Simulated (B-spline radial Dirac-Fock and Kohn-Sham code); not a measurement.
# Scattering functions of In³³⁺

System: the In³³⁺ ion, 1s2 2s2 2p6 3s2 3p4.

Input file task.json (cfg lists n, l and occupation; rrms is the nuclear radius in fm):

```json
{"items": [{
  "Z": 49,
  "q": 33,
  "cfg": [[1, 0, 2], [2, 0, 2], [2, 1, 6], [3, 0, 2], [3, 1, 4]],
  "A": 115,
  "rrms": 4.6156,
  "do": ["scatter"],
  "s": [0.0, 0.1, 0.11, 0.13, 0.15, 0.18, 0.21, 0.24, 0.29, 0.33, 0.39, 0.45, 0.53, 0.62, 0.72, 0.84, 0.98, 1.15, 1.34, 1.56, 1.82, 2.13, 2.49],
  "pz": [0, 0.1, 0.2, 0.3, 0.4, 0.5, 0.6, 0.8, 1.0, 1.2, 1.4, 1.6, 1.8, 2.0, 2.5, 3.0, 4.0, 5.0, 7.0, 10.0, 15.0, 20.0, 30.0, 40.0, 60.0, 100.0],
  "hv_scatter": [1000, 2000, 5000, 10000, 17479.3, 50000, 100000, 1000000]
}]}
```

Launch: `python xray_run.py task.json out`

Method: relativistic Hartree-Fock (Dirac-Fock) wave functions, averaged over the configuration. Computed with a radial atomic solver. f₀ is the Fourier transform of the spherical electron density, S the Waller-Hartree incoherent function, and s = sin θ/λ.

| s (Å⁻¹) | f₀ | S |
| --- | --- | --- |
| 0 | 16.000 | 0.000 |
| 0.1 | 15.943 | 0.068 |
| 0.11 | 15.931 | 0.082 |
| 0.13 | 15.904 | 0.114 |
| 0.15 | 15.872 | 0.152 |
| 0.18 | 15.816 | 0.218 |
| 0.21 | 15.750 | 0.294 |
| 0.24 | 15.675 | 0.382 |
| 0.29 | 15.530 | 0.551 |
| 0.33 | 15.396 | 0.705 |
| 0.39 | 15.167 | 0.965 |
| 0.45 | 14.907 | 1.255 |
| 0.53 | 14.520 | 1.680 |
| 0.62 | 14.035 | 2.196 |
| 0.72 | 13.452 | 2.798 |
| 0.84 | 12.711 | 3.530 |
| 0.98 | 11.826 | 4.363 |
| 1.15 | 10.774 | 5.301 |
| 1.34 | 9.686 | 6.227 |
| 1.56 | 8.596 | 7.137 |
| 1.82 | 7.564 | 8.028 |
| 2.13 | 6.645 | 8.907 |
| 2.49 | 5.864 | 9.771 |

f₀ starts at the number of electrons, 16, and has fallen to half at s ≈ 1.71 Å⁻¹. The sum of ⟨r²⟩ over the electrons is 0.7788 bohr².
